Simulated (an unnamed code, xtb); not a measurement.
One start relaxed at several levels (xtb for GFN2-xTB, else the unnamed code in def2-TZVP; the unnamed code runs restricted): B2(CH3)4, start arrangement: trans-bent.

```xyz
18

B     -0.2596    -0.5502    -0.5792
B      0.2596     0.5502     0.5792
C     -1.5409    -1.3550    -0.0526
H     -2.1292    -1.7000    -0.9030
H     -1.2150    -2.2145     0.5353
H     -2.1525    -0.6995     0.5692
C      0.7685    -1.7740    -0.6895
H      0.7053    -2.2143    -1.6848
H      1.7837    -1.4137    -0.5164
H      0.5178    -2.5289     0.0573
C     -0.7685     1.7740     0.6895
H     -0.7053     2.2143     1.6848
H     -0.5178     2.5289    -0.0573
H     -1.7837     1.4137     0.5164
C      1.5409     1.3550     0.0526
H      2.1292     1.7000     0.9030
H      2.1525     0.6995    -0.5692
H      1.2150     2.2145    -0.5353
```
Charge 0, spin multiplicity 1.

The start has about C2h symmetry, which a relaxation tends to keep; saddle points are then followed down their imaginary modes, and whether a run stops on one can hang on numerical noise. Bonds are judged by distance (1.2 times the sum of covalent radii, 1.32 for bridging hydrogen, 1.5 where pieces are held stiffly; atoms across a flat four-ring of two O, N, S or halogen bridges, and doubly bridged s-block atoms, are not joined).

```json
[
 {"level": "GFN2-xTB", "first stationary point": "saddle of order 2, 81i, 42i cm⁻¹", "lowering from it (kcal/mol)": "5.9", "final structure": "network as at the start; three-dimensional, 17 bonds (2 B with 3 neighbours, 4 C with 4 neighbours) CB(C)B(C)C", "point group": "D2", "B–B bonds (Å)": "1.647", "B–C bonds (Å)": "1.587", "C–H bonds (Å)": "1.088 to 1.091", "lowest mode (cm⁻¹)": "61", "rough cost (core-s, shared machine)": "-"},
 {"level": "PBE-D3(BJ)", "first stationary point": "saddle of order 1 or more (93i, 27i cm⁻¹; values under 40i may be noise)", "lowering from it (kcal/mol)": "8.1", "final structure": "network as at the start; three-dimensional, 17 bonds (2 B with 3 neighbours, 4 C with 4 neighbours) CB(C)B(C)C", "point group": "D2", "B–B bonds (Å)": "…", "B–C bonds (Å)": "…", "C–H bonds (Å)": "…", "lowest mode (cm⁻¹)": "70", "rough cost (core-s, shared machine)": "1000"}
]
```

**Question.** Estimate the withheld PBE-D3(BJ) entries.

**Answer.** 
- PBE-D3(BJ), B–B bonds (Å): 1.670
- PBE-D3(BJ), B–C bonds (Å): 1.579
- PBE-D3(BJ), C–H bonds (Å): 1.100 to 1.109
